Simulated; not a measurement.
C₂H₆Cl₂HfSe₂, SMILES `C[Se][Hf]([Cl])([Cl])[Se]C` at its PBE0-D4/def2-TZVP geometry, where that method's forces vanish. Charge 0, multiplicity 1. Hf: def2 effective core potential.

```xyz
13

C     2.0682   -1.1148   -0.7760
Se    1.8962    0.6868    0.0069
Hf    0.0353    0.1280    1.6455
Cl   -0.5040    2.1335    2.7035
Cl    0.6218   -1.6893    2.9819
Se   -1.8880   -0.6742    0.1905
C    -2.1027    0.9886   -0.8477
H     1.1125   -1.4344   -1.1860
H     2.8071   -1.0298   -1.5702
H     2.4181   -1.8171   -0.0229
H    -2.4556    1.7879   -0.2004
H    -2.8498    0.7748   -1.6094
H    -1.1590    1.2600   -1.3160
```

(1) What forces (eV/Å) does r2SCAN-D4/def2-TZVPP give on these atoms in the Gaussian-basis code of the program? (Best estimate.)

Answers

(1) The calculation gave: 
```
C1   0.029 -0.187 -0.085
Se2  0.051  0.175  0.024
Hf3 -0.001 -0.005 -0.040
Cl4 -0.027  0.110  0.058
Cl5  0.030 -0.098  0.073
Se6 -0.049 -0.169  0.051
C7  -0.034  0.167 -0.110
H8   0.029  0.010  0.009
H9  -0.020 -0.002  0.021
H10 -0.010  0.019 -0.018
H11  0.009 -0.018 -0.013
H12  0.018  0.005  0.019
H13 -0.025 -0.007  0.010
```

Wall times of runs on this molecule (13 atoms): PBE0-D4/def2-TZVPP single point, 4.9 s; r2SCAN-D4/def2-TZVPP single point, 11 s; PBE0-D4/def2-TZVP relaxation, 99 s; PBE0-D4/def2-TZVP vibrational analysis, 2.3 min. They ran on one NVIDIA H100 GPU, with 4 threads of AMD EPYC 7R13. The hosts and some GPUs were shared, and the program was a development build.
